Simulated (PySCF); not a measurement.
**How good is the calculation?**

Molfile (atoms numbered from 1):
```
C5H4ClN
     RDKit          3D

 11 11  0  0  0  0  0  0  0  0999 V2000
    2.7617    0.9791    0.0951 Cl  0  0  0  0  0  0  0  0  0  0  0  0
    1.1645    0.3332    0.0754 C   0  0  0  0  0  0  0  0  0  0  0  0
    0.1191    1.0523   -0.4763 C   0  0  0  0  0  0  0  0  0  0  0  0
   -1.1398    0.4767   -0.4602 C   0  0  0  0  0  0  0  0  0  0  0  0
   -1.2919   -0.7816    0.1021 C   0  0  0  0  0  0  0  0  0  0  0  0
   -0.2863   -1.4697    0.6312 N   0  0  0  0  0  0  0  0  0  0  0  0
    0.9199   -0.9221    0.6179 C   0  0  0  0  0  0  0  0  0  0  0  0
    0.2922    2.0322   -0.9034 H   0  0  0  0  0  0  0  0  0  0  0  0
   -1.9915    0.9980   -0.8795 H   0  0  0  0  0  0  0  0  0  0  0  0
   -2.2670   -1.2585    0.1292 H   0  0  0  0  0  0  0  0  0  0  0  0
    1.7344   -1.4933    1.0526 H   0  0  0  0  0  0  0  0  0  0  0  0
  1  2  1  0
  2  3  1  0
  3  4  2  0
  4  5  1  0
  5  6  2  0
  6  7  1  0
  7  2  2  0
  3  8  1  0
  4  9  1  0
  5 10  1  0
  7 11  1  0
M  END
```

Published estimates (parent shift plus substituent increments) and measurements: δ 13C C7 149.5; C5 148.4; C3 135.5; C2 131.8; C4 124.3; δ 1H H11 8.68; H10 8.54; H8 7.62; H9 7.30 ppm (estimated from measurements, as parent shift plus tabulated substituent increment; solution, not stated per compound (mostly CDCl3 or CCl4); Pretsch, Buehlmann, Badertscher, Structure Determination of Organic Compounds, 4th ed. (2009)).

[PySCF 2.14.0 with density-fitted response routines: B97-2/pcSseg-2 with gauge-including orbitals; structure optimised with PBE0-D3(BJ)/def2-TZVP; non-relativistic; one conformer; no solvent model]

Q: Set the calculated values beside the experiment.

A: 
Reference values: estimated from measurements, as parent shift plus tabulated substituent increment (solution, not stated per compound (mostly CDCl3 or CCl4); Pretsch, Buehlmann, Badertscher, Structure Determination of Organic Compounds, 4th ed. (2009)).
```csv
atoms,quantity,reference,computed,"computed, scaled"
C7,δ 13C,149.5,157.9,150.3
C5,δ 13C,148.4,154.9,147.4
C3,δ 13C,135.5,142.2,135.2
C2,δ 13C,131.8,144.6,132.9
C4,δ 13C,124.3,129.4,122.8
H11,δ 1H,8.68,8.92,8.51
H10,δ 1H,8.54,8.72,8.32
H8,δ 1H,7.62,7.80,7.46
H9,δ 1H,7.30,7.31,7.00
```

Computed shifts are σ(ref) − σ with the named reference compound (TMS for H and C) calculated as an isolated molecule at the same level. The measured values may be among those fitted. Empirical linear scaling, fitted to shifts measured mostly in CDCl3 for H and C (δ vs TMS): 13C (scatter 2.0 ppm rms, 2.1 ppm with the 1 outlier that the fit left out, with a fitted term for attached Cl); 1H (scatter 0.14 ppm rms, 0.16 ppm with the 4 outliers that the fit left out). A few per cent of atoms miss by over 2 rms, more outside the fitted compound classes.

Q: How far are the unscaled 13C shifts from the references?

A: Mean signed difference +7.90 ppm, mean absolute 7.90 ppm over 5 comparisons; the largest is +12.8 ppm at C2 (aromatic carbon bearing chlorine).

Q: How far are the unscaled 1H shifts from the references?

A: Mean signed difference +0.15 ppm, mean absolute 0.15 ppm over 4 comparisons; the largest is +0.24 ppm at H11 (hydrogen on an aromatic CH next to a ring nitrogen).

Carbons that carry Cl, above all several Cl atoms, come out too deshielded, partly because spin–orbit coupling is missing.

The B97-2/pcSseg-2 NMR shielding run behind this (11 atoms in its input) took 38 s (wall time) on one thread of Arm Neoverse V2, with a peak memory of 1.3 GiB. The host was shared with other jobs, which can slow a run.
